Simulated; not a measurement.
Input (CCSD(T)/cc-pVDZ):

Input:
```yaml
crystal:
  periodic: [false, false, false]
  atoms:
    - {symbol: C, position_ang: [2.55642617, 0.04130018, -0.64730132]}
    - {symbol: C, position_ang: [1.13546193, 0.45725321, -0.76755704]}
    - {symbol: C, position_ang: [0.05668055, -0.18055245, 0.04378963]}
    - {symbol: C, position_ang: [0.17053696, 0.22017918, 1.52980535]}
    - {symbol: C, position_ang: [-1.33051595, 0.13869590, -0.53193345]}
    - {symbol: C, position_ang: [-2.48436442, -0.60721000, 0.13243711]}
    - {symbol: H, position_ang: [3.04991275, 0.48602525, 0.23097054]}
    - {symbol: H, position_ang: [3.14233795, 0.34297366, -1.51773699]}
    - {symbol: H, position_ang: [2.64716327, -1.04357288, -0.53321122]}
    - {symbol: H, position_ang: [0.90558156, 1.37961327, -1.29036282]}
    - {symbol: H, position_ang: [0.19873043, -1.27042574, -0.00229357]}
    - {symbol: H, position_ang: [1.16658813, 0.00200929, 1.91710144]}
    - {symbol: H, position_ang: [-0.54972898, -0.32020995, 2.14605454]}
    - {symbol: H, position_ang: [-0.01105129, 1.29104900, 1.65046120]}
    - {symbol: H, position_ang: [-1.31837314, -0.09614802, -1.59988878]}
    - {symbol: H, position_ang: [-1.49899303, 1.21880560, -0.45821248]}
    - {symbol: H, position_ang: [-2.32405443, -1.68791178, 0.09745324]}
    - {symbol: H, position_ang: [-2.60589302, -0.32394877, 1.17893700]}
    - {symbol: H, position_ang: [-3.42757156, -0.39625512, -0.37471389]}
basis:
  gaussian:
    orbitals: cc-pVDZ
magnetization: {spin_polarized: true, initial_magnetization: 1}
correlation: {method: ccsd_t, electrons: outside_noble_gas}
```

Output:

```
Functional definition: HF
integrals: 0.63 GiB planned
1344 factors; integrals over basis functions are off by at most 1.3e-3 eV
0.63 GiB of device memory are held for the factors and their scratch space
mean field: 1.00 GiB planned
mean field evaluation 1: about -6383.4589 eV, gradient 2.5e1 eV
mean field evaluation 2: about -6383.7135 eV, gradient 2.5e1 eV
mean field evaluation 4: about -6387.9141 eV, gradient 3.1e0 eV
mean field evaluation 8: about -6388.0000 eV, gradient 1.6e-1 eV
mean field evaluation 16: about -6387.1896 eV, gradient 8.8e0 eV
mean field -6388.00048766 eV, -234.7546879794 hartree, gradient 1.7e-6 eV, S^2 0.763615; 0 other end points of the search recorded, 0 dependent functions left out
6 core orbitals not correlated
reference -6388.00048766 eV, -234.7546879794 hartree; 19, 18 occupied and 124, 125 virtual orbitals, 1344 factors
second order -22.94415185 eV of doubles, -0.00000000 eV of singles
coupled cluster: 7.08 GiB planned
cycle   1  -24.57184099 eV  change    -1.6e0 eV  update   9.6e-2
cycle   2  -25.23140816 eV  change   -6.6e-1 eV  update   2.9e-2
cycle   3  -25.32408068 eV  change   -9.3e-2 eV  update   1.1e-2
cycle   4  -25.32695905 eV  change   -2.9e-3 eV  update   3.8e-3
cycle   5  -25.32726725 eV  change   -3.1e-4 eV  update   1.5e-3
cycle   6  -25.32710761 eV  change    1.6e-4 eV  update   5.6e-4
cycle   7  -25.32705327 eV  change    5.4e-5 eV  update   1.8e-4
cycle   8  -25.32706177 eV  change   -8.5e-6 eV  update   6.7e-5
cycle   9  -25.32704448 eV  change    1.7e-5 eV  update   2.2e-5
perturbative correction -0.74516208 eV, -0.0273842015 hartree
Total energy: -6414.07269423 eV, -235.7128238983 hartree
```

It need not be the lowest isomer of its formula.
